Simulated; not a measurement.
Results of a calculation; reference values are marked as such.
Cr I, configuration [Ar] 3d5 4s1.

Level of theory: scalar-relativistic Kohn-Sham, r2SCAN, spin-polarised, spherical densities, finite nucleus; open shells are filled with parallel spins first; meta-GGA in the generalised Kohn-Sham scheme; Fermi nuclear charge, rms radius 3.6452 fm (a radial shooting solver on a logarithmic mesh with Libxc functionals).

Energy parts (hartree):
part                       energy
total                 -1050.95919
kinetic                1061.64306
electron-nucleus      -2508.79902
Hartree                 445.30658
exchange-correlation    -49.10981

Orbitals (lengths in bohr, moments of r in powers of bohr; <r^-3> diverges for s and p1/2):
orbital  occ.  eigenvalue (hartree)   <1/r>  <r^-3>
1s up       1             -216.8746   23.88       -
1s down     1             -216.8753   23.88       -
2s up       1             -24.79239   5.064       -
2s down     1             -24.71700   5.075       -
2p up       3             -20.77327   4.950   361.6
2p down     3             -20.71551   4.960   363.2
3s up       1              -2.85742   1.562       -
3s down     1              -2.65073   1.555       -
3p up       3              -1.76561   1.420   42.40
3p down     3              -1.55747   1.414   41.87
3d up       5              -0.14225  0.9790   2.860
4s up       1              -0.17343  0.3946       -

The highest occupied level is 3d up at -3.871 eV. The spin density at the nucleus is 3.255 e/bohr^3 (1s 0.109, 2s -2.030, 3s 0.898, 4s 4.278). Summed over all electrons, <r^2> = 36.74 bohr^2, which gives a Langevin (diamagnetic) susceptibility term of -29.1 x 10^-6 cm^3/mol. The electron density at the nucleus is 1.15e+04 e/bohr^3 (large components only). The density falls to 0.001 e/bohr^3 at r = 4.40 bohr. Spin moment in Bohr magnetons: 6.

Cost: the calculation behind this took 0.11 s of wall time on one thread (processor not recorded).
